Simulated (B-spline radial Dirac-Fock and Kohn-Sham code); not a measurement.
Electron momentum distribution of Pa²³⁺: Compton profiles

System: protactinium as Pa²³⁺, [Xe] 4f14.

Method: the impulse approximation on configuration-average Dirac-Fock orbitals. Computed with a radial B-spline solver. pz is in atomic units of momentum; subshell profiles are per electron, for a selection of subshells; open shells are spread over both j values by their weights.

| pz | J total | J 2s1/2 | J 3d3/2 | J 5s1/2 | J 5p3/2 |
| --- | --- | --- | --- | --- | --- |
| 0 | 4.061 | 0.0271 | 0.0247 | 0.219 | 0.154 |
| 0.28 | 4.050 | 0.0271 | 0.0247 | 0.215 | 0.154 |
| 0.39 | 4.039 | 0.0271 | 0.0247 | 0.210 | 0.154 |
| 0.54 | 4.020 | 0.0271 | 0.0247 | 0.203 | 0.154 |
| 0.76 | 3.978 | 0.0270 | 0.0247 | 0.187 | 0.153 |
| 1.1 | 3.884 | 0.0270 | 0.0247 | 0.158 | 0.149 |
| 1.5 | 3.730 | 0.0269 | 0.0247 | 0.120 | 0.138 |
| 2.1 | 3.431 | 0.0267 | 0.0247 | 0.0701 | 0.110 |
| 2.9 | 3.006 | 0.0264 | 0.0247 | 0.0350 | 0.0640 |
| 4.1 | 2.533 | 0.0257 | 0.0246 | 0.0272 | 0.0215 |
| 5.8 | 2.072 | 0.0244 | 0.0245 | 0.0190 | 0.0148 |
| 8.1 | 1.444 | 0.0222 | 0.0239 | 0.00490 | 0.00781 |
| 11 | 0.8985 | 0.0188 | 0.0220 | 0.00350 | 0.00184 |
| 16 | 0.4683 | 0.0127 | 0.0160 | 0.00109 | 0.00132 |
| 22 | 0.2448 | 0.00683 | 0.00854 | 0.000337 | 0.000346 |
| 31 | 0.1110 | 0.00222 | 0.00264 | 0.000224 | 0.000106 |
| 44 | 0.04491 | 0.000713 | 0.000458 | 3.43e-05 | 7.70e-05 |
| 61 | 0.01825 | 0.000641 | 5.91e-05 | 1.03e-05 | 2.52e-05 |

J(0) = 4.061. The 5p3/2 subshell gives the largest part, 15 %.

Mean momentum ⟨p⟩ by subshell (a.u.): 1s1/2 109, 2s1/2 38.8, 2p1/2 50.3, 2p3/2 40.8, 3s1/2 19.3, 3p1/2 22.9, 3p3/2 20.1, 3d3/2 24.1, 3d5/2 23.2, 4s1/2 10.3, 4p1/2 11.6, 4p3/2 10.5, 4d3/2 11.7, 4d5/2 11.4, 4f5/2 12.5, 4f7/2 12.3, 5s1/2 5.58, 5p1/2 6.06, 5p3/2 5.61.
